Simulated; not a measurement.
Reactions of CH6BSb, SMILES `C[BH][SbH2]`.

Isolated molecules relaxed with PBE0-D4/def2-TZVP; ΔE leaves out vibrations. CCSD(T)/CBS adds triple-zeta CCSD(T) − MP2 to the extrapolated MP2 energy (def2 sets, frozen cores). This one scheme is used for every species. DFT in def2-TZVPP. Elements past krypton have def2 core potentials. For Sb, Se outer-core shells are correlated without core-valence functions, which leaves a few kJ/mol of doubt a bond. Scalar relativity is left out up to krypton. One conformer a species, not always the lowest. Close contacts that the SMILES don't draw, and that count in the energies: Se···B 2.35 Å in `CBC[SeH]`.

```tsv
reaction	r2SCAN-D4 (eV)	HF/CBS(def2) (eV)	B2PLYP (eV)	CCSD/CBS(def2) (eV)
`C[BH][SbH2]` + `BNC` → `BN(C)BC` + stibine	-0.86	-0.95	-0.89	-0.86
`C[BH][SbH2]` + dimethylamine → `CBN(C)C` + stibine	-1.47	-1.38	-1.49	-1.41
`C[BH][SbH2]` + `N[SiH](O)F` → `CBO[SiH](N)F` + stibine	-1.35	-1.53	-1.40	-1.31
`C[BH][SbH2]` + CH₃OH → `CBOC` + stibine	-1.52	-1.59	-1.55	-1.44
`C[BH][SbH2]` + `C=N` → `C=[N][SbH2]` + `BC`	0.35	0.29	0.29	0.39
`C[BH][SbH2]` + `C#CO` → `C#C[O][SbH2]` + `BC`	-0.05	-0.21	-0.12	-0.02
`C[BH][SbH2]` + `O[SiH](O)F` → `CBO[SiH](O)F` + stibine	-1.35	-1.53	-1.39	-1.31
`C[BH][SbH2]` + `OC[SeH]` → `CBC[SeH]` + `[OH][SbH2]`	-1.03	-0.82	-1.02	-1.01
```

(1) Give the CCSD(T)/CBS values in the same order. (Best estimate.)

Largest T1 diagnostic: 0.015, for `C#C[O][SbH2]`.

Results:

(1) Computed: -0.85, -1.43, -1.29, -1.43, 0.38, -0.02, -1.29, -1.05 eV.

Wall times of runs on species here (4 to 15 atoms): PBE0-D4/def2-TZVPP single point (20 runs), 0.35 to 5.5 s each on 2 to 4 threads, plus one NVIDIA H100 GPU for one of the runs; PBE0-D4/def2-TZVP vibrational analysis (17 runs), 3.5 s to 2.5 min each on 2 to 4 threads, plus one NVIDIA H100 GPU for one of the runs. They ran on various AMD EPYC and Arm Neoverse processors (where recorded). Some hosts and some GPUs were shared, and the program was a development build.
